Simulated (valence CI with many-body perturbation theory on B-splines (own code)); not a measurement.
Values are calculated unless marked as measured or tabulated.
Es⁶⁷⁺: what each term of the Hamiltonian does

Method: relativistic CI+MBPT: four valence electrons over a frozen Dirac-Fock core [Ar] 3d10, a basis of 11 s, 11 p, 9 d, 7 f, 5 g, 2 h, 1 i functions for each j, with the one-electron correlation potential Σ1 (screened to all orders), the two-electron term Σ2, the three-electron term Σ3, Breit, model QED; selected single and double excitations, second order for the rest (own B-spline code, finite nucleus).

The last digits are not significant, and no measured levels were compared; by estimate large intervals hold to a few tenths of a per cent, small ones and those within an open d or f shell to about a per cent.

Each rung adds one term. CI alone is the Dirac-Coulomb CI over the frozen core; QED comes last and gives the full result, which names the levels. Energies are above (4s^2 4p1/2^2) J=0 on the same rung, in Ry.

Levels are named by their leading jj configuration (3d3/2^4 stands for four electrons in 3d with j = 3/2), which in mixed levels can hold well under half, so a name can repeat and another be missing.

| Level | CI alone |
| --- | --- |
| (4s^2 4p1/2 4p3/2) J=1 | 34.160 |
| (4s^2 4p1/2 4p3/2) J=2 | 34.634 |
| (4s 4p1/2^2 4p3/2) J=2 | 46.650 |
| (4s 4p1/2^2 4p3/2) J=1 | 48.273 |
| (4s^2 4p1/2 4d3/2) J=2 | 52.277 |
| (4s^2 4p1/2 4d3/2) J=1 | 54.536 |
| (4s^2 4p1/2 4d5/2) J=2 | 60.298 |
| (4s^2 4p1/2 4d5/2) J=3 | 60.435 |
| (4s 4p1/2^2 4d3/2) J=1 | 64.889 |
| (4s 4p1/2^2 4d3/2) J=2 | 65.362 |
| (4s^2 4p3/2^2) J=2 | 69.156 |
| (4s^2 4p3/2^2) J=0 | 70.174 |
| (4s 4p1/2^2 4d5/2) J=3 | 72.620 |
| (4s 4p1/2^2 4d5/2) J=2 | 73.530 |
| (4s^2 4p1/2 4f5/2) J=3 | 79.546 |
| (4s^2 4p1/2 4f5/2) J=2 | 80.265 |

Question: What do these energies become with core correlation, Breit and QED?

Answer: (4s^2 4p1/2 4p3/2) J=1 33.877 (-0.2831); (4s^2 4p1/2 4p3/2) J=2 34.334 (-0.2997); (4s 4p1/2^2 4p3/2) J=2 46.314 (-0.3365); (4s 4p1/2^2 4p3/2) J=1 47.889 (-0.3845); (4s^2 4p1/2 4d3/2) J=2 51.824 (-0.4539); (4s^2 4p1/2 4d3/2) J=1 53.995 (-0.5411); (4s^2 4p1/2 4d5/2) J=2 59.718 (-0.5797); (4s^2 4p1/2 4d5/2) J=3 59.850 (-0.5852); (4s 4p1/2^2 4d3/2) J=1 64.400 (-0.4884); (4s 4p1/2^2 4d3/2) J=2 64.858 (-0.5038); (4s^2 4p3/2^2) J=2 68.580 (-0.5761); (4s^2 4p3/2^2) J=0 69.598 (-0.5764); (4s 4p1/2^2 4d5/2) J=3 71.996 (-0.6242); (4s 4p1/2^2 4d5/2) J=2 72.900 (-0.6308); (4s^2 4p1/2 4f5/2) J=3 78.871 (-0.6756); (4s^2 4p1/2 4f5/2) J=2 79.598 (-0.6674).

Question: How does the ionisation energy move along the ladder, and which term matters most?

Answer: CI alone 5266.3, + Σ1 5268.7, + Σ2 5269.4, + Σ3 5269.2, + Breit 5259.4, + QED 5258.7 eV. The largest step is Breit, -9.9 eV. NIST lists 5260 ± 40 eV (theoretical).

Timing: the run behind this took 3.4 min (wall time) on one thread of Arm Neoverse V1. The host was shared with other jobs.
